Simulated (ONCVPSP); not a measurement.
**Building the ONCV potential for Ra (LDA (Perdew-Wang 92), scalar-relativistic).**

```json
{"Element": "radium (Ra)", "Generator": "ONCVPSP 4.0.1", "Type": "optimised norm-conserving Vanderbilt (ONCV)", "Functional": "LDA (Perdew-Wang 92)", "Relativity": "scalar-relativistic", "Frozen core": "[Xe] 4f14 5d10", "Valence charge": "10", "Reference configuration": "6s2 6p6 7s2", "Partial waves": "6s+7s: rc 2.75 bohr, ncon 4, nbas 7, qcut 4.9 1/bohr, 2 projectors; 6p: rc 2.00 bohr, ncon 4, nbas 9, qcut 3.8 1/bohr, 2 projectors, debl 1 Ha; d scattering state at 0.16 Ha: rc 2.65 bohr, ncon 4, nbas 8, qcut 3.1 1/bohr, 2 projectors, debl 1.9 Ha", "Local potential": "polynomial inside 1.35 bohr (lpopt 5, dvloc0 0 Ha)", "Core correction": "polynomial model core, fcfact 0.3"}
```

In the d channel the program set the typed energies aside and used 0.050, 1.950 Ha.

All-electron outer shells of the reference configuration (LDA (PZ), scalar-relativistic, ld1.x):

| shell | level (eV) | outermost node (bohr) | outermost maximum (bohr) |
| --- | --- | --- | --- |
| 6s | -35.18 | 0.86 | 1.51 |
| 6p | -16.70 | 0.98 | 1.84 |
| 7s | -3.42 | 1.99 | 4.00 |

(1) Estimate the cutoffs (Ha) at which the residual kinetic energy of the hardest occupied pseudo-wave falls to 1 and 0.1 mHa per electron.

(2) What does a ghost test show?

(3) Which valence shell sets the plane-wave cutoff?

(4) Tests: 6s2 6p6 7s1; 6s2 6p6 7s0; 6s2 6p6 7s1.5; 6s2 6p6 6d1 7s1. Which has the largest error in its energy relative to the reference configuration, and how large is it?

Answers

(1) 23 Ha and 64 Ha.

(2) Ghosts flagged at negative energy: s at -121.1 eV; GHOST(+) flagged for p at 21.9 eV, d at 78.1 eV. A true bound ghost makes a file unfit for plane-wave use.

(3) 6p: 23 Ha for 1 mHa per electron, against 7 Ha for 6s.

(4) 6s2 6p6 7s0, with -5.7 meV (all-electron minus pseudo) on +15.99 eV.

Run time: the ONCVPSP run behind this took 5.9 s on one thread (processor not recorded).
